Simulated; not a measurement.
Reactions of `[BH2][Ga]([BH2])[F]`.

Calculated with an electronic-structure code (gas phase, PBE0-D4/def2-TZVP geometries, no zero-point term in ΔE). CCSD(T)/CBS is the MP2 limit (def2-TZVPP, def2-QZVPP) plus CCSD(T) − MP2 in def2-TZVPP, frozen cores. This one scheme is used for every species. Double bonds are as drawn, so ΔE can hold a change between cis and trans. DFT in def2-TZVPP. For Ga, Ge outer-core shells are correlated without core-valence functions, which leaves a few kJ/mol of doubt a bond. Scalar relativity is left out up to krypton. Each species was taken in one conformer, which may not be the lowest. Close contacts that the SMILES don't draw, and that count in the energies: O···B 1.66 Å in `BC(O)O`; B···O 1.72 Å in `BOC(B)O`.

```json
{"reaction": "`[BH2][Ga]([BH2])[F]` + `B1N[SiH2]1` → `BN1B[SiH2]1` + `[BH2][GaH][F]`", "PBE-D4 (kcal/mol)": "-23.8", "r2SCAN-D4 (kcal/mol)": "-25.1"}
{"reaction": "`[BH2][Ga]([BH2])[F]` + `N[SiH2][SiH3]` → `BN[SiH2][SiH3]` + `[BH2][GaH][F]`", "PBE-D4 (kcal/mol)": "-37.4", "r2SCAN-D4 (kcal/mol)": "-38.1"}
{"reaction": "`[BH2][Ga]([BH2])[F]` + `BC(O)O` → `BOC(B)O` + `[BH2][GaH][F]`", "PBE-D4 (kcal/mol)": "-30.7", "r2SCAN-D4 (kcal/mol)": "-32.7"}
{"reaction": "`[BH2][Ga]([BH2])[F]` + `N[SiH2]F` → `BN[SiH2]F` + `[BH2][GaH][F]`", "PBE-D4 (kcal/mol)": "-34.8", "r2SCAN-D4 (kcal/mol)": "-35.7"}
{"reaction": "`[BH2][Ga]([BH2])[F]` + propene → `BC(=C)C` + `[BH2][GaH][F]`", "PBE-D4 (kcal/mol)": "-8.7", "r2SCAN-D4 (kcal/mol)": "-9.3"}
{"reaction": "`[BH2][Ga]([BH2])[F]` + `B/C=C/O` → `[BH2][Ga]([OH])[F]` + `B/C=C/B`", "PBE-D4 (kcal/mol)": "-24.2", "r2SCAN-D4 (kcal/mol)": "-27.0"}
{"reaction": "`[BH2][Ga]([BH2])[F]` + `[CH2]1[NH][AlH]1` → `B[N]1[CH2][AlH]1` + `[BH2][GaH][F]`", "PBE-D4 (kcal/mol)": "-37.3", "r2SCAN-D4 (kcal/mol)": "-38.4"}
{"reaction": "`[BH2][Ga]([BH2])[F]` + `[CH3][GeH]([NH2])[F]` → `B[NH][GeH]([CH3])[F]` + `[BH2][GaH][F]`", "PBE-D4 (kcal/mol)": "-36.9", "r2SCAN-D4 (kcal/mol)": "-37.8"}
{"reaction": "`[BH2][Ga]([BH2])[F]` + `CB(O)CO` → `BCB(C)O` + `[BH2][Ga]([OH])[F]`", "PBE-D4 (kcal/mol)": "-49.6", "r2SCAN-D4 (kcal/mol)": "-52.5"}
{"reaction": "`[BH2][Ga]([BH2])[F]` + `CBO` → `BCBO` + `[BH2][GaH][F]`", "PBE-D4 (kcal/mol)": "-7.0", "r2SCAN-D4 (kcal/mol)": "-7.6"}
```

**Question.** Give the CCSD(T)/CBS values in the same order. (An estimate is asked.)

**Answer.** Computed: -24.4, -36.9, -32.1, -34.7, -8.2, -31.5, -36.4, -36.7, -51.8, -6.3 kcal/mol.

Largest T1 diagnostic: 0.015, for `[CH2]1[NH][AlH]1`.

Wall-clock times of runs on species here (6 to 13 atoms): PBE-D4/def2-TZVPP single point (23 runs), 1.1 to 6 s each on 2 to 4 threads; PBE0-D4/def2-TZVPP single point (23 runs), 1.2 to 7.5 s each on 2 to 4 threads; CCSD(T)/def2-QZVPP single point (2 runs), 7.5 to 20 s each on one NVIDIA H100 GPU, with 2 threads; MP2/def2-QZVPP single point (21 runs), 7.5 to 40 s each on 2 to 4 threads; CCSD(T)/def2-TZVPP single point (23 runs), 2.2 s to 5.2 min each on 2 to 4 threads, plus one NVIDIA H100 GPU for 2 of the runs; PBE0-D4/def2-TZVP vibrational analysis (20 runs), 38 s to 4.8 min each on 2 to 4 threads. They ran on various AMD EPYC, Arm Neoverse and Intel Xeon processors (where recorded). Some hosts and some GPUs were shared, so the times are rough. The program was a development build.
